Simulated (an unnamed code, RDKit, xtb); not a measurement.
System: bromo(dichloro)borane, sum formula BBrCl2 (charge 0, singlet). SMILES: ClB(Cl)Br

Atoms: B1, Cl2, Cl3, Br4. Bonds: B1-Cl2, B1-Cl3, B1-Br4.

Optimised bond lengths (Å) and angles (degrees) at several levels: GFN-FF with xtb; UFF with RDKit; GFN1-xTB with xtb; GFN2-xTB with xtb; B3LYP-D3(BJ)/def2-TZVP with the unnamed code.

```tsv
coordinate	GFN-FF	UFF	GFN1-xTB	GFN2-xTB	B3LYP-D3(BJ)/def2-TZVP
B1-Cl2	1.767	1.843	1.739	1.723	1.742
B1-Br4	1.975	1.999	1.947	1.881	1.913
Cl2-B1-Cl3	117.4	120.0	120.3	120.2	120.2
Cl2-B1-Br4	121.3	120.0	119.8	119.9	119.9
```
